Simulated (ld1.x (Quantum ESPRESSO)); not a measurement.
# PBEsol TM dataset for Mn, scalar-relativistic all-electron reference.

* Element: Mn
* Generator: ld1.x (Quantum ESPRESSO) 7.5
* Type: norm-conserving Troullier–Martins (Kleinman–Bylander form)
* Functional: PBEsol
* Relativity: scalar-relativistic
* Frozen core: [Ar]
* Valence charge: 7
* Reference configuration: 3d6 4s1 4p0
* Partial waves: 4s (bound): rc 2.30 bohr; 4p (bound, empty): rc 3.05 bohr; 3d (bound): rc 1.90 bohr
* Local potential: the d channel
* Core correction: none

Calculated quality:

| Quantity | Value |
| --- | --- |
| Cutoffs needed | 70 Ry and 110 Ry (the cutoffs (Ry, on a coarse ladder) from which the occupation-weighted sum of valence levels, in a spherical-Bessel basis at the reference potential, stays within 10 and 1 mRy of its value at 400 Ry) |
| Ghost test | ghost states, extra bound levels that the all-electron valence spectrum of the same l lacks: s at -127.2 eV, p at -35.5 eV; a true bound ghost makes a file unfit for plane-wave use (spherical-Bessel basis up to 400 Ry, 20 bohr box) |
| Configuration tests | 1 of 7 tests not solved or not reliable; not counted: 3d5 4s0 4p1 (solver errors, printed error -2.9 eV) |

Generation and tests took about 3.1 s on one core of a shared server CPU.
